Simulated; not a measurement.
`C=CCB(F)F` + H₂O → `OB(F)F` + propene  (formal hydrolysis of a B–C bond)

Gas-phase electronic energies from the program, PBE0-D4/def2-TZVP geometries. CCSD(T)/CBS is the MP2 limit (def2-TZVPP, def2-QZVPP) plus CCSD(T) − MP2 in def2-TZVPP, frozen cores. This one scheme is used for every species. Functionals use def2-TZVPP. Each species was taken in one conformer, which may not be the lowest.

| species | ωB97M-V energy (Eh) |
| --- | --- |
| `C=CCB(F)F` | -342.00108 |
| H₂O | -76.43342 |
| `OB(F)F` | -300.60336 |
| `C=CC` | -117.87777 |

Q: Work out ΔE.

A: ΔE = (-300.60336) + (-117.87777) − (-342.00108) − (-76.43342) = -0.04663 Eh = -29.3 kcal/mol. CCSD(T)/CBS gives -28.3 kcal/mol.

Largest T1 diagnostic among the species: 0.012.

The D4 term adds +1.1 kcal/mol with B3LYP and +0.7 kcal/mol with PBE0; it sums over pairs of atoms, weighted by their polarisabilities, and B3LYP, whose exchange is more repulsive, gets the larger term. At CCSD(T), def2-SVP lies −5.9 kcal/mol from the extrapolated value and def2-TZVPP −1.1 kcal/mol.

B3LYP here is the variant with VWN-RPA as its local correlation; programs differ in this.

Wall times of runs on species here (3 to 11 atoms): CCSD(T)/def2-SVP single point (4 runs), 0.15 to 3.1 s each; CCSD(T)/def2-QZVPP single point (2 runs), 1.4 to 68 s each. They ran on 2 to 4 threads of AMD EPYC 9R45 or Intel Xeon Platinum 8259CL (where recorded). Some hosts were shared with other jobs. The program was a development build.
